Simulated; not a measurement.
**Molecular dynamics of F3H4NSSi**

Input file:

```yaml
crystal:
  periodic: [false, false, false]
  atoms:
    - { symbol: Si, position_ang: [-0.5306, -0.4511, -0.7466] }
    - { symbol: "N", position_ang: [1.1753, -0.1917, 0.4893] }
    - { symbol: F, position_ang: [0.4341, -0.8924, -1.9322] }
    - { symbol: F, position_ang: [-1.0597, -1.5886, 0.2353] }
    - { symbol: F, position_ang: [-1.8504, -0.2508, -1.6251] }
    - { symbol: H, position_ang: [0.7309, 1.0226, 0.825] }
    - { symbol: S, position_ang: [-0.7381, 1.8645, 0.23] }
    - { symbol: H, position_ang: [1.2596, -0.8121, 1.2821] }
    - { symbol: H, position_ang: [2.0544, -0.1298, -0.0052] }
    - { symbol: H, position_ang: [-1.4755, 1.4291, 1.2473] }
magnetization:
  spin_polarized: true
basis:
  gaussian: { orbitals: STO-3G }
hamiltonian:
  xc: pbe0
  dispersion: d4
md:
  timestep: 0.5
  n_steps: 150
  ensemble: nve
  temperature: 300.0
  initial_velocities: maxwell_boltzmann
  seed: 888885
```

Run as:

```bash
$ dft run input.yaml --threads 1 --pin off --max-ram 2048MiB --backend cpu --events-out ev --progress --plain --runs-dir out
```

It starts from a rough guess of a transition structure, not a stationary point.

Output, in part (step lines, the closing report, with atoms numbered from 0):

```
md step     0: t =     0.00 fs  T =   300.0 K  F+E_penalty+E_count = -28054.72537223 eV  E_kin = 0.310224 eV  conserved = -28054.41514823 eV  (24 SCF iters)
md step     1: t =     0.50 fs  T =   346.0 K  F+E_penalty+E_count = -28054.77289304 eV  E_kin = 0.357843 eV  conserved = -28054.41505014 eV  (30 SCF iters)
md step     2: t =     1.00 fs  T =   433.0 K  F+E_penalty+E_count = -28054.86363565 eV  E_kin = 0.447751 eV  conserved = -28054.41588422 eV  (28 SCF iters)
md step     3: t =     1.50 fs  T =   548.7 K  F+E_penalty+E_count = -28054.98474983 eV  E_kin = 0.567400 eV  conserved = -28054.41734991 eV  (28 SCF iters)
[... lines left out ...]
Total energy: -28055.26867541 eV, -1031.0121072771 hartree
Atom 0 at    -0.706869    -0.367323    -0.804077 Å, force     0.425897     3.657813     0.817632 eV/Å
Atom 1 at     1.695971    -0.482576     0.761663 Å, force     1.843048     0.702605     1.297736 eV/Å
Atom 2 at     0.499451    -0.548714    -1.878111 Å, force     0.151563    -0.404120     0.209853 eV/Å
Atom 3 at    -1.121180    -1.431820     0.313647 Å, force     0.395216    -1.167385     0.842165 eV/Å
Atom 4 at    -2.052941    -0.371056    -1.681660 Å, force    -0.745806    -0.184717    -0.952869 eV/Å
Atom 5 at     1.718464     0.599214     0.950498 Å, force    -0.027886    -1.426724    -0.362057 eV/Å
Atom 6 at    -0.747850     1.724814     0.103644 Å, force    -0.111958    -2.323250    -0.651042 eV/Å
Atom 7 at     1.805305    -0.835898     1.818735 Å, force    -0.020321     0.526870    -2.324848 eV/Å
Atom 8 at     2.729768    -0.633336     0.348528 Å, force    -2.229124     0.238405     1.130298 eV/Å
Atom 9 at    -1.953528     1.364325     0.636889 Å, force     0.319372     0.380503    -0.006868 eV/Å
Dipole moment:     0.472746    -0.114427     0.321562 e Å
```

The steps, from the saved trajectory:

```csv
time (fs),T (K),potential energy less start (eV),conserved less start (meV/atom)
0.0,300,0.000,0.00
2.5,779,-0.500,-0.53
5.0,594,-0.306,-0.13
7.5,920,-0.651,-0.96
10.0,736,-0.454,-0.29
12.5,488,-0.195,-0.08
15.0,758,-0.478,-0.49
17.5,444,-0.149,0.02
20.0,861,-0.590,-1.00
22.5,566,-0.275,-0.05
25.0,700,-0.417,-0.27
27.5,973,-0.705,-0.83
30.0,722,-0.439,-0.20
32.5,759,-0.478,-0.36
35.0,444,-0.149,-0.01
37.5,898,-0.632,-1.37
40.0,668,-0.386,-0.55
42.5,807,-0.526,-0.24
45.0,737,-0.452,0.00
47.5,1203,-0.948,-1.50
50.0,1126,-0.867,-1.27
52.5,858,-0.578,-0.09
55.0,860,-0.581,-0.14
57.5,935,-0.665,-0.85
60.0,1120,-0.862,-1.40
62.5,710,-0.424,-0.05
65.0,951,-0.677,-0.40
67.5,764,-0.479,0.07
70.0,987,-0.719,-0.89
72.5,572,-0.282,-0.10
75.0,819,-0.543,-0.69
```

All steps were run. The conserved energy stayed within 1.5 meV per atom of its start (net change -0.69 meV per atom), so the integration is sound. The system heated up, since it started high on the potential surface and ran downhill. A run of 0.075 ps of so small a system gives no equilibrium averages. The orbitals stay closed-shell, which can raise the energy where a bond breaks towards radicals; this wasn't checked here. Limits of this set-up: minimal basis.

The step under study would form Si1–S7, N2–H6 and break Si1–N2, H6–S7. These pairs go: Si1–S7 2.52 → 2.28 Å, N2–H6 1.34 → 1.10 Å, Si1–N2 2.12 → 2.87 Å, H6–S7 1.79 → 2.84 Å. In the last frame they stand as after the step (other bonds may differ from the relaxed reactants and products). It ends as F3HSSi + H3N. Pairs count as bonded within 1.25 times the sum of covalent radii (0.12 Å more for H–H).

Last frame:

```xyz
10
Properties=species:S:1:pos:R:3
Si -0.707 -0.367 -0.804
N 1.696 -0.483 0.762
F 0.499 -0.549 -1.878
F -1.121 -1.432 0.314
F -2.053 -0.371 -1.682
H 1.718 0.599 0.951
S -0.748 1.725 0.104
H 1.805 -0.836 1.819
H 2.730 -0.633 0.348
H -1.954 1.364 0.637
```

Time of the run: 8.7 min on 1 CPU thread of a shared host.
